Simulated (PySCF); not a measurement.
WCl2O2(bpy): computed shieldings and shifts

WCl2O2(bpy), C10H8Cl2N2O2W, point group C2v.

Geometry:
```tsv
atom	x (Å)	y (Å)	z (Å)
W1	-1.849	-1.806	-0.044
Cl2	-1.479	-1.445	2.258
Cl3	-1.421	-1.388	-2.327
O4	-3.535	-1.525	-0.062
O5	-1.607	-3.498	-0.061
N6	0.484	-1.378	-0.009
C7	1.337	-2.402	-0.009
C8	2.715	-2.212	0.009
C9	3.204	-0.910	0.026
C10	2.307	0.153	0.027
C11	0.937	-0.116	0.009
C12	-0.098	0.941	0.008
C13	0.199	2.305	0.024
C14	-0.844	3.226	0.021
C15	-2.156	2.765	0.005
C16	-2.374	1.391	-0.011
N17	-1.369	0.516	-0.009
H18	0.883	-3.396	-0.023
H19	3.383	-3.074	0.009
H20	4.279	-0.718	0.040
H21	2.674	1.179	0.041
H22	1.232	2.651	0.037
H23	-0.629	4.297	0.033
H24	-3.004	3.451	0.003
H25	-3.378	0.958	-0.024
```

GIAO calculations in PySCF 2.14 on the PBE0-D3(BJ)/def2-SVP structure: isolated species, scalar relativity only through the core potential, equivalent atoms averaged; basis pcSseg-1 (def2-TZVP on W).

Problem. Give the isotropic shieldings (ppm) with PBE0, wB97X-D.

Solution. 
| atoms | environment | PBE0 | wB97X-D |
| --- | --- | --- | --- |
| Cl2/Cl3 | chlorine bonded to W | 786 | 824 |
| O4/O5 | oxygen bonded to W | -571.9 | -567.7 |
| N6/N17 | nitrogen bonded to 2 C, W | -47.7 | -48.0 |
| C7/C16 | carbon bonded to C, N, H | 24.4 | 23.1 |
| C11/C12 | carbon bonded to 2 C, N | 30.8 | 29.3 |
| C9/C14 | carbon bonded to 2 C, H | 39.2 | 37.3 |
| C8/C15 | carbon bonded to 2 C, H | 53.1 | 52.4 |
| C10/C13 | carbon bonded to 2 C, H | 58.6 | 58.1 |
| H18/H25 | hydrogen on a carbon bonded to C, N | 21.32 | 21.41 |
| H21/H22 | hydrogen on a carbon bonded to 2 C | 23.04 | 23.14 |
| H20/H23 | hydrogen on a carbon bonded to 2 C | 23.16 | 23.21 |
| H19/H24 | hydrogen on a carbon bonded to 2 C | 23.63 | 23.71 |
| HOMO–LUMO gap (eV) | – | 4.93 | 8.42 |

Problem. And the chemical shifts, against references computed in the same way?

Solution. 
```json
{"atoms": "Cl2/Cl3", "nucleus, reference": "³⁵Cl, HCl", "PBE0": "157", "wB97X-D": "115"}
{"atoms": "O4/O5", "nucleus, reference": "¹⁷O, H2O", "PBE0": "906.4", "wB97X-D": "900.9"}
{"atoms": "N6/N17", "nucleus, reference": "¹⁵N, NH3", "PBE0": "313.4", "wB97X-D": "312.0"}
{"atoms": "C7/C16", "nucleus, reference": "¹³C, TMS", "PBE0": "160.0", "wB97X-D": "161.4"}
{"atoms": "C11/C12", "nucleus, reference": "¹³C, TMS", "PBE0": "153.6", "wB97X-D": "155.3"}
{"atoms": "C9/C14", "nucleus, reference": "¹³C, TMS", "PBE0": "145.2", "wB97X-D": "147.3"}
{"atoms": "C8/C15", "nucleus, reference": "¹³C, TMS", "PBE0": "131.3", "wB97X-D": "132.1"}
{"atoms": "C10/C13", "nucleus, reference": "¹³C, TMS", "PBE0": "125.8", "wB97X-D": "126.4"}
{"atoms": "H18/H25", "nucleus, reference": "¹H, TMS", "PBE0": "9.94", "wB97X-D": "9.97"}
{"atoms": "H21/H22", "nucleus, reference": "¹H, TMS", "PBE0": "8.22", "wB97X-D": "8.24"}
{"atoms": "H20/H23", "nucleus, reference": "¹H, TMS", "PBE0": "8.11", "wB97X-D": "8.17"}
{"atoms": "H19/H24", "nucleus, reference": "¹H, TMS", "PBE0": "7.64", "wB97X-D": "7.67"}
```

Problem. Which part of the shielding of Cl2/Cl3 depends on the functional?

Solution. Diamagnetic: PBE0 1151, wB97X-D 1152 ppm; paramagnetic: PBE0 -365, wB97X-D -328 ppm. The diamagnetic part, set mainly by inner electrons, hardly moves; the paramagnetic part goes with low-lying magnetically allowed excitations and carries the spread.

W is described by an effective core potential, so it has no shielding of its own here; spin–orbit effects on the atoms bonded to it, which can be large, are absent, and the values of these neighbours are rough. Unscaled 17O shifts of doubly bonded oxygen tend to come out too high, by tens of ppm or more. Experimental scales use liquid or dissolved standards, which lie at an offset from isolated NH3 (liquid NH3: subtract about 20 ppm) and H2O (liquid H2O: subtract about 36 ppm). Unscaled 15N shifts of sp2 nitrogen come out 20 to 40 ppm too high even then.

Wall-clock times with 25 atoms in the input: wB97X-D/pcSseg-1 W:def2-TZVP NMR shielding, 3.6 min; PBE0/pcSseg-1 W:def2-TZVP NMR shielding, 4 min. They ran on 2 threads of Intel Xeon Platinum 8259CL. Each time covers all that its run computed. The hosts were shared with other jobs, which can slow a run.
